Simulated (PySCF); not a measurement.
An equivalent PySCF input for At (astatine, neutral), [Xe] 4f14 5d10 6s2 6p5, 2P determinant, with scalar relativity through the core potential:

```python
from pyscf import gto, scf, dft, mp, cc
import basis_set_exchange as bse
txt = bse.get_basis("def2-QZVPPD", elements=["At"], fmt="nwchem", header=False)
cut = txt.index("\nECP")
mol = gto.M(atom="At 0 0 0", charge=0, spin=1, symmetry="D2h",
            basis=gto.basis.parse(txt[:cut]),
            ecp={"At": gto.basis.parse_ecp(txt[cut:])})
mf = dft.UKS(mol, xc="CAMB3LYP")
mf.irrep_nelec = {'Ag': (4, 4), 'B1g': (1, 1), 'B2g': (1, 1), 'B3g': (1, 1), 'B1u': (2, 2), 'B2u': (2, 2), 'B3u': (2, 1)}
mf.kernel()
```

It reaches the same state as the run whose output follows, with an energy that differs only through the grid. The run itself started from symmetry-adapted Hartree-Fock orbitals and held the occupation by maximum overlap, on a logarithmic radial grid, so the iterations belong to that start.

```
SCF conv_tol = 1e-09
number electrons alpha = 13  beta = 12
XC functionals = CAMB3LYP
    T. Yanai, D. P. Tew, and N. C. Handy.,  Chem. Phys. Lett. 393, 51 (2004)
cycle= 1 E= -262.462805337071  delta_E= -0.00775  |g|= 0.02  |ddm|= 0.358
cycle= 2 E= -262.462983548648  delta_E= -0.000178  |g|= 0.00994  |ddm|= 0.0306
cycle= 3 E= -262.463011293625  delta_E= -2.77e-05  |g|= 0.00227  |ddm|= 0.0158
cycle= 4 E= -262.463013886659  delta_E= -2.59e-06  |g|= 0.000298  |ddm|= 0.00306
cycle= 5 E= -262.463014002596  delta_E= -1.16e-07  |g|= 4.3e-05  |ddm|= 0.000657
cycle= 6 E= -262.463014005348  delta_E= -2.75e-09  |g|= 4.67e-06  |ddm|= 0.000145
cycle= 7 E= -262.463014005386  delta_E= -3.86e-11  |g|= 7.15e-07  |ddm|= 2.21e-05
converged SCF energy = -262.463014005386  <S^2> = 0.75251195  2S+1 = 2.0025104
```

Energies and moments cover only the electrons outside the core potential. Spin-orbit coupling, absent here, splits the open shell strongly.
